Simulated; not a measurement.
Program: an electronic-structure code.

Input file:

```yaml
crystal:
  periodic: [false, false, false]
  atoms:
    - { symbol: F, position_ang: [-0.2256, -1.7254, 0.6963] }
    - { symbol: C, position_ang: [0.0536, -0.3453, 0.5927] }
    - { symbol: O, position_ang: [1.1607, -0.1577, -0.1562] }
    - { symbol: B, position_ang: [0.0136, 0.2755, -0.8533] }
    - { symbol: Cl, position_ang: [-0.9663, 1.5557, -1.8086] }
    - { symbol: H, position_ang: [0.0061, 0.333, 1.4828] }
basis:
  gaussian: { orbitals: STO-3G }
hamiltonian:
  xc: r2scan
neb:
  order_check: false
  images: 9
  f_tol: 0.05
  max_iterations: 8
  final_atoms:
    - { symbol: H, position_ang: [2.04453, -0.13722, 0.28937] }
    - { symbol: Cl, position_ang: [-0.9663, 1.5557, -1.8086] }
    - { symbol: B, position_ang: [0.0136, 0.2755, -0.8533] }
    - { symbol: O, position_ang: [1.1607, -0.1577, -0.1562] }
    - { symbol: C, position_ang: [0.0536, -0.3453, 0.5927] }
    - { symbol: F, position_ang: [-0.2256, -1.7254, 0.6963] }
  initial_path: idpp
```

Run as:

```bash
$ dft run input.yaml --threads 1 --pin off --max-ram 2048MiB --backend cpu --events-out ev --progress --plain --runs-dir out
```

Problem. What happens when this is run?

Solution. The input was rejected before any iteration.

```
Error: 6 input errors — fix all and re-run
  1. invalid value for `neb.final_atoms`: atom 0 is H but atom 0 of crystal.atoms is F — the final endpoint must list the same atoms in the same order
  2. invalid value for `neb.final_atoms`: atom 1 is Cl but atom 1 of crystal.atoms is C — the final endpoint must list the same atoms in the same order
  3. invalid value for `neb.final_atoms`: atom 2 is B but atom 2 of crystal.atoms is O — the final endpoint must list the same atoms in the same order
  4. invalid value for `neb.final_atoms`: atom 3 is O but atom 3 of crystal.atoms is B — the final endpoint must list the same atoms in the same order
  5. invalid value for `neb.final_atoms`: atom 4 is C but atom 4 of crystal.atoms is Cl — the final endpoint must list the same atoms in the same order
  6. invalid value for `neb.final_atoms`: atom 5 is F but atom 5 of crystal.atoms is H — the final endpoint must list the same atoms in the same order
```

Timing: the r2SCAN/STO-3G path search behind this (6 atoms in its input) lasted 0.05 s of wall time on one thread of Intel Xeon at 2.5 GHz (Skylake/Cascade Lake). The host was shared, so the time is rough. The program was a development build.
